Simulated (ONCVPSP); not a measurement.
LDA (Perdew-Wang 92) ONCV dataset for Sr (Z = 38), scalar-relativistic all-electron reference.

Input for ONCVPSP 4.0.1:

```
# ATOM AND REFERENCE CONFIGURATION
# atsym  z   nc   nv     iexc    psfile
  Sr 38.00    6    4  -001012      upf
#
#   n    l    f
    1    0    2.00
    2    0    2.00
    2    1    6.00
    3    0    2.00
    3    1    6.00
    3    2   10.00
    4    0    2.00
    4    1    6.00
    4    2    0.50
    5    0    1.50
#
# PSEUDOPOTENTIAL AND OPTIMIZATION
# lmax
    2
#
#   l,   rc,      ep,       ncon, nbas, qcut
    0    1.90    0.00    3    7    4.90
    1    1.55    0.00    4    7    5.70
    2    4.00    0.00    4    8    4.70
#
# LOCAL POTENTIAL
# lloc, lpopt,  rc(5),   dvloc0
    4    5    1.05   -1.00
#
# VANDERBILT-KLEINMAN-BYLANDER PROJECTORs
# l, nproj, debl
    0    3    1.80
    1    2    3.80
    2    2    0.30
#
# MODEL CORE CHARGE
# icmod, fcfact, rcfact
    0    0.00    0.00
#
# LOG DERIVATIVE ANALYSIS
# epsh1, epsh2, depsh
   -3.00    5.00    0.02
#
# OUTPUT GRID
# rlmax, drl
    6.00    0.01
#
# TEST CONFIGURATIONS
# ncnf
    4
# nvcnf
#   n    l    f
    4
    4    0    2.00
    4    1    6.00
    4    2    0.00
    5    0    2.00
#
    4
    4    0    2.00
    4    1    6.00
    4    2    0.00
    5    0    1.00
#
    4
    4    0    2.00
    4    1    6.00
    4    2    0.00
    5    0    0.00
#
    5
    4    0    2.00
    4    1    6.00
    4    2    0.00
    5    0    1.00
    5    1    1.00
#
```

Command:

```bash
oncvpsp.x < Sr.dat > Sr.out
```

Resulting log (shortened: citation, most of the input echo, consistency checks and plot data are left out):

```
ONCVPSP  (Optimized Norm-Conservinng Vanderbilt PSeudopotential)
scalar-relativistic version 4.0.1

#   n    l    f        energy (Ha)
    1    0    2.00    -5.8476757E+02
    2    0    2.00    -7.9176884E+01
    2    1    6.00    -7.0411732E+01
    3    0    2.00    -1.2203575E+01
    3    1    6.00    -9.3754366E+00
    3    2   10.00    -4.6891819E+00
    4    0    2.00    -1.4813283E+00
    4    1    6.00    -8.1930380E-01
    4    2    0.50    -4.1923451E-02
    5    0    1.50    -1.2819651E-01

Reference configufation results
  iterations    22
  all-electron total energy (Ha)   -3.17577379D+03

Begin loop to  construct optimized pseudo wave functions
and semi-local pseudopoentials for all angular momenta

   Wellstate for l =  0  n =  6
     eigenvalue =   1.6718
     asymptotic potential =   2.1718
     half-point radius =  3.5275

Calculating optimized projector #   1

 for l=   0

    Fraction of norm inside rc  0.870758
    Optimizing pswf for qcut=   4.89 a_B^-1,  ecut=  11.98 Ha
    Residual kinetic energy error=  1.11D-04 Ha

    Energy error per electron        Cutoff
         Ha          eV             Ha
         0.01000     0.27211        6.37
         0.00100     0.02721        9.50
         0.00010     0.00272       12.38
         0.00001     0.00027       50.13

Calculating optimized projector #   2

 for l=   0

    Fraction of norm inside rc  0.038659
    Optimizing pswf for qcut=   4.89 a_B^-1,  ecut=  11.98 Ha
    Residual kinetic energy error=  4.50D-05 Ha

    Energy error per electron        Cutoff
         Ha          eV             Ha
         0.01000     0.27211        2.39
         0.00100     0.02721        8.24
         0.00010     0.00272       11.13
         0.00001     0.00027       19.66

Calculating optimized projector #   3

 for l=   0

    Fraction of norm inside rc  0.120703
    Optimizing pswf for qcut=   4.89 a_B^-1,  ecut=  11.98 Ha
    Residual kinetic energy error=  7.30D-04 Ha

    Energy error per electron        Cutoff
         Ha          eV             Ha
         0.01000     0.27211        8.41
         0.00100     0.02721       11.56
         0.00010     0.00272       20.50
         0.00001     0.00027       37.85

   Wellstate for l =  1  n =  6
     eigenvalue =   2.9807
     asymptotic potential =   3.4807
     half-point radius =  2.9592

Calculating optimized projector #   1

 for l=   1

    Fraction of norm inside rc  0.537993
    Optimizing pswf for qcut=   5.70 a_B^-1,  ecut=  16.25 Ha
    Residual kinetic energy error=  1.13D-03 Ha

    Energy error per electron        Cutoff
         Ha          eV             Ha
         0.01000     0.27211        6.11
         0.00100     0.02721       16.85
         0.00010     0.00272       53.49
         0.00001     0.00027       64.29

Calculating optimized projector #   2

 for l=   1

    Fraction of norm inside rc  0.086512
    Optimizing pswf for qcut=   5.70 a_B^-1,  ecut=  16.25 Ha
    Residual kinetic energy error=  2.71D-03 Ha

    Energy error per electron        Cutoff
         Ha          eV             Ha
         0.01000     0.27211       12.04
         0.00100     0.02721       19.74
         0.00010     0.00272       55.17
         0.00001     0.00027       71.51

   Wellstate for l =  2  n =  5
     eigenvalue =   0.2581
     asymptotic potential =   0.7581
     half-point radius =  6.9745

Calculating optimized projector #   1

 for l=   2

    Fraction of norm inside rc  0.643742
    Optimizing pswf for qcut=   4.70 a_B^-1,  ecut=  11.03 Ha
    Residual kinetic energy error=  7.09D-10 Ha

    Energy error per electron        Cutoff
         Ha          eV             Ha
         0.01000     0.27211        4.12
         0.00100     0.02721        5.70
         0.00010     0.00272        6.96
         0.00001     0.00027        8.11

Calculating optimized projector #   2

 for l=   2

    Fraction of norm inside rc  0.302383
    Optimizing pswf for qcut=   4.70 a_B^-1,  ecut=  11.03 Ha
    Residual kinetic energy error=  8.20D-09 Ha

    Energy error per electron        Cutoff
         Ha          eV             Ha
         0.01000     0.27211        4.74
         0.00100     0.02721        6.38
         0.00010     0.00272        7.71
         0.00001     0.00027        8.68

Construct Vanderbilt / Kleinmman-Bylander projectors

B matrix Hermiticity error, ll=   0
   1   2    7.6956E-05
   1   3   -2.9756E-04
   2   3    5.5299E-05

  Orthonormal projector coefficients  1.4854E+01  3.6355E+00  7.3618E-01

B matrix Hermiticity error, ll=   1
   1   2   -3.6927E-04

  Orthonormal projector coefficients  9.9672E+00  1.5006E+00

B matrix Hermiticity error, ll=   2
   1   2    9.9338E-06

  Orthonormal projector coefficients  6.5334E+00 -3.9741E-01

Pseudoatom total energy  -30.787454

Diagnostic tests using Vanderbilt-Kleinman-Bylander pseudopotentials
  1 or more projectors used as specified by nproj input data

   l    rcore       rmatch      e in        delta e   norm test  slope test

   0   1.9000985   1.9577896  -1.4813283   0.0000429   1.0001265   1.0001565
   0   1.9000985   1.9577896  -0.1281965   0.0000011   1.0000199   1.0000269
   0   1.9000985   1.9577896   1.6718035   0.0000780   1.0002149   1.0002149

   1   1.5504036   1.5974772  -0.8193038  -0.0000068   1.0000656   1.0000879
   1   1.5504036   1.5974772   2.9806962   0.0000409   1.0003865   1.0003865

   2   4.0135041   4.1353627  -0.0419235   0.0000000   1.0000160   1.0000161
   2   4.0135041   4.1353627   0.2580766   0.0000006   1.0000511   1.0000511

 Testing for bound ghosts
   n   l    E NL Schr. Eq   E Basis Diag.   E Cutoff

   1   0       -1.481285       -1.481322     72.94
   2   0       -0.128195       -0.044741     72.94

   2   1       -0.819311       -0.817722     92.19

   3   2       -0.041923       -0.041201     21.36

 Testing for highly-localized positive-energy ghosts
       l    <radius>/rc     E Basis Diag.   E Cutoff

       0        0.313042        5.128120     72.94  WARNING - GHOST(+)

       2        0.450369        8.490814     21.36  WARNING - GHOST(+)

Test configuration 0

   n   l     f        eae           eps        diff
   1   0  2.0000 -584.76756520
   2   0  2.0000  -79.17688373
   2   1  6.0000  -70.41173182
   3   0  2.0000  -12.20357531
   3   1  6.0000   -9.37543664
   3   2 10.0000   -4.68918188
   4   0  2.0000   -1.48132830   -1.48128541    4.29D-05
   4   1  6.0000   -0.81930380   -0.81931055   -6.75D-06
   4   2  0.5000   -0.04192345   -0.04192344    8.40D-09
   5   0  1.5000   -0.12819651   -0.12819538    1.13D-06

    Total energies and differences
      AE_ref= -3.17577379D+03  AE_tst= -3.17577379D+03  dif=  0.00D+00
      PS_ref= -3.07874542D+01  PS_tst= -3.07874542D+01  dif=  1.42D-14
      PSP excitation error= -1.42D-14

Test configuration 1

   n   l     f        eae           eps        diff
   1   0  2.0000 -584.78834043
   2   0  2.0000  -79.20011505
   2   1  6.0000  -70.43474962
   3   0  2.0000  -12.22651261
   3   1  6.0000   -9.39839293
   3   2 10.0000   -4.71233249
   4   0  2.0000   -1.50373293   -1.50114629    2.59D-03
   4   1  6.0000   -0.84008741   -0.83834315    1.74D-03
   5   0  2.0000   -0.13381919   -0.13373601    8.32D-05

    Total energies and differences
      AE_ref= -3.17577379D+03  AE_tst= -3.17581598D+03  dif= -4.22D-02
      PS_ref= -3.07874542D+01  PS_tst= -3.08297924D+01  dif= -4.23D-02
      PSP excitation error=  1.43D-04

Test configuration 2

   n   l     f        eae           eps        diff
   1   0  2.0000 -585.02765293
   2   0  2.0000  -79.43902552
   2   1  6.0000  -70.67367173
   3   0  2.0000  -12.46498814
   3   1  6.0000   -9.63684044
   3   2 10.0000   -4.95074170
   4   0  2.0000   -1.73925775   -1.73679651    2.46D-03
   4   1  6.0000   -1.07384072   -1.07198356    1.86D-03
   5   0  1.0000   -0.31539659   -0.31520923    1.87D-04

    Total energies and differences
      AE_ref= -3.17577379D+03  AE_tst= -3.17559333D+03  dif=  1.80D-01
      PS_ref= -3.07874542D+01  PS_tst= -3.06072584D+01  dif=  1.80D-01
      PSP excitation error=  2.64D-04

Test configuration 3

psatom: WARNING lschvkbb convergence error n,l,iter=   3   2   3
ea(ii),et,emin,emax -4.192344E-02 -4.611579E-02 -4.611579E-02 -4.611579E-02
run_config: WARNING for fully non-local PS atom, stg. 1
 WARNING no output for configuration 4

Test configuration 4

   n   l     f        eae           eps        diff
   1   0  2.0000 -584.83847646
   2   0  2.0000  -79.25031826
   2   1  6.0000  -70.48488396
   3   0  2.0000  -12.27671437
   3   1  6.0000   -9.44857138
   3   2 10.0000   -4.76249599
   4   0  2.0000   -1.55273796   -1.55036595    2.37D-03
   4   1  6.0000   -0.88802340   -0.88629137    1.73D-03
   5   0  1.0000   -0.15915816   -0.15903927    1.19D-04
   5   1  1.0000   -0.06868230   -0.06867962    2.68D-06

    Total energies and differences
      AE_ref= -3.17577379D+03  AE_tst= -3.17572820D+03  dif=  4.56D-02
      PS_ref= -3.07874542D+01  PS_tst= -3.07421194D+01  dif=  4.53D-02
      PSP excitation error=  2.54D-04
```

The run took about 3.3 s on one core of a shared server CPU.
